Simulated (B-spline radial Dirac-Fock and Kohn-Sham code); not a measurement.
Electron momentum distribution of Am⁸⁶⁺: Compton profiles

System: the Am⁸⁶⁺ ion, configuration [He] 2s2 2p5.

The run's input, task.json:

```json
{"items": [{
  "Z": 95,
  "q": 86,
  "cfg": [[1, 0, 2], [2, 0, 2], [2, 1, 5]],
  "A": 243,
  "rrms": 5.9048,
  "do": ["scatter"],
  "s": [0.0, 0.1, 0.12, 0.15, 0.18, 0.22, 0.27, 0.33, 0.41, 0.5, 0.61, 0.75, 0.92, 1.13, 1.39, 1.71, 2.09, 2.57, 3.15, 3.87, 4.75, 5.82, 7.15],
  "pz": [0, 0.1, 0.14, 0.2, 0.28, 0.39, 0.54, 0.76, 1.1, 1.5, 2.1, 3.0, 4.2, 5.8, 8.2, 12.0, 16.0, 23.0, 32.0, 45.0, 63.0],
  "hv_scatter": [1000, 2000, 8047.8, 10000, 17479.3, 20000, 30000, 100000]
}]}
```

Launch: `python xray_run.py task.json out`

These are calculated numbers from a radial B-spline solver; the model is the impulse approximation on relativistic Hartree-Fock (Dirac-Fock) wave functions, averaged over the configuration. pz is in atomic units of momentum; subshell profiles are per electron, for a selection of subshells; open shells are spread over both j values by their weights.

| pz | J total | J 1s1/2 | J 2s1/2 | J 2p1/2 | J 2p3/2 |
| --- | --- | --- | --- | --- | --- |
| 12 | 0.1132 | 0.00680 | 0.0172 | 0.0116 | 0.0138 |
| 16 | 0.1013 | 0.00661 | 0.0131 | 0.0112 | 0.0130 |
| 23 | 0.07825 | 0.00620 | 0.00691 | 0.00986 | 0.0107 |
| 32 | 0.05201 | 0.00554 | 0.00248 | 0.00741 | 0.00708 |
| 45 | 0.02811 | 0.00450 | 0.000742 | 0.00416 | 0.00321 |
| 63 | 0.01349 | 0.00316 | 0.000612 | 0.00166 | 0.000954 |

Q: What is the peak value J(0), and which subshell contributes most to it?

A: J(0) = 0.1309. The 2s1/2 subshell gives the largest part, 38 %.

Mean momentum ⟨p⟩ by subshell (a.u.): 1s1/2 119, 2s1/2 43.1, 2p1/2 55.4, 2p3/2 44.0.
